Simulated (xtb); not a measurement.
Someone meant to run GFN2-xTB with ALPB(water) in xtb on C2H6S, charge +1, doublet, geometry from GFN2-xTB (a state made from the parent by changing its charge; the spin is typed, not shown lowest).

Input for xtb:
```
$ xtb mol.xyz --gfn 2 --chrg 1 --uhf 1 --alpb water --json

# file mol.xyz
9

C    -1.43904182    0.84595927   -0.02512524
C    -0.62941912   -0.39779366   -0.25262934
S     1.12093642   -0.32276953    0.12537437
H    -2.47668716    0.65734324   -0.29457637
H    -1.08365230    1.68105082   -0.62984764
H    -1.41735694    1.16234491    1.01832992
H    -1.02183050   -1.25009889    0.32381392
H    -0.69358380   -0.73987672   -1.29740673
H     1.13532358    0.06342797    0.24982940
```

The log (banner, timings and long lists left out):

```
   ID    Z sym.   atoms
    1    6 C      1, 2
    2   16 S      3
    3    1 H      4-9

           -------------------------------------------------
          |                Calculation Setup                |
           -------------------------------------------------

           -------------------------------------------------
          |                 G F N 2 - x T B                 |
           -------------------------------------------------

      * Solvation model:               ALPB
        Solvent                        water
        Parameter file                 internal GFN2-xTB/ALPB
        Dielectric constant                8.0200E+01
        Reference state                gsolv [1 M gas/solution]
        Free energy shift                  1.0808E-03 Eh       6.7819E-01 kcal/mol
        Temperature                        2.9815E+02 K
        Density                            1.0000E+00 kg/L
        Solvent mass                       1.8000E+01 g/mol
        Interaction kernel             P16
        Born radius scaling (c1)           1.4744E+00
        Born radii integrator          GBOBC
        Born offset                        0.0000E+00 a0       0.0000E+00 AA
        H-bond correction              true
        Ion screening                  false
        Surface tension                    1.0000E-05 Eh       1.5569E+01 dyn/cm
        Grid points                               230 per atom

          ...................................................
          :                      SETUP                      :
          :.................................................:
          :  # basis functions                  24          :
          :  # atomic orbitals                  23          :
          :  # shells                           13          :
          :  # electrons                        19          :
          :  max. iterations                   250          :
          :  Hamiltonian                  GFN2-xTB          :
          :  restarted?                      false          :
          :  GBSA solvation                   true          :
          :  PC potential                    false          :
          :  electronic temp.          300.0000000     K    :
          :  accuracy                    1.0000000          :
          :  -> integral cutoff          0.2500000E+02      :
          :  -> integral neglect         0.1000000E-07      :
          :  -> SCF convergence          0.1000000E-05 Eh   :
[...]
         :: total energy              -2.963901308807 Eh    ::
[...]
     2   6 C        3.794    -0.052    21.505     6.604
     3  16 S        1.917    -0.025   142.063    20.061
     4   1 H        0.925     0.109     1.702     2.040
     5   1 H        0.924     0.131     1.524     1.930
     6   1 H        0.924     0.131     1.524     1.931
     7   1 H        0.923     0.225     0.981     1.549
     8   1 H        0.923     0.225     0.981     1.549
     9   1 H        0.926     0.411     0.457     1.057

 Mol. C6AA /au·bohr⁶  :        771.222281
 Mol. C8AA /au·bohr⁸  :      24465.785214
 Mol. α(0) /au        :         43.639598

Wiberg/Mayer (AO) data.
largest (>0.10) Wiberg bond orders for each atom

 ---------------------------------------------------------------------------
     #   Z sym  total        # sym  WBO       # sym  WBO       # sym  WBO
 ---------------------------------------------------------------------------
     1   6 C    3.975 --     2 C    1.068     4 H    0.962     6 H    0.920
                             5 H    0.920
     2   6 C    3.934 --     3 S    1.181     1 C    1.068     8 H    0.832
                             7 H    0.832
     3  16 S    2.360 --     2 C    1.181     9 H    0.831
     4   1 H    0.988 --     1 C    0.962
     5   1 H    0.982 --     1 C    0.920
     6   1 H    0.982 --     1 C    0.920
     7   1 H    0.943 --     2 C    0.832
     8   1 H    0.943 --     2 C    0.832
     9   1 H    0.831 --     3 S    0.831
 ---------------------------------------------------------------------------

Topologies differ in total number of bonds
Writing topology from bond orders to xtbtopo.mol

molecular dipole:
                 x           y           z       tot (Debye)
 q only:       -0.544      -0.151      -0.158
   full:       -0.390       0.147      -0.033       1.063
molecular quadrupole (traceless):
                xx          xy          yy          xz          yz          zz
 q only:        2.857      -0.080      -0.551       1.109       0.673      -2.306
  q+dip:        2.780       1.300      -1.435       1.321       0.354      -1.345
   full:        3.156       1.329      -1.622       1.451       0.370      -1.534

           -------------------------------------------------
          | TOTAL ENERGY               -2.963901308807 Eh   |
          | GRADIENT NORM              35.193139391686 Eh/α |
          | HOMO-LUMO GAP               5.570983925024 eV   |
           -------------------------------------------------

normal termination of xtb
```

What went wrong, and how is it mended?

Atom 9 was placed far too close to atom 3. The run ends without an error, but with the wrong result: -2.96390 Eh against -10.17417 Eh for the correct input (7.21 Eh). Signs: gap 5.57 eV in place of 5.38 eV; gradient norm 35.193 Eh/bohr in place of 0.008 Eh/bohr. Mend: move it back to a bonding distance.
```diff
-H     1.13532358    0.06342797    0.24982940
+H      1.16889363     0.96455548     0.54022447
```
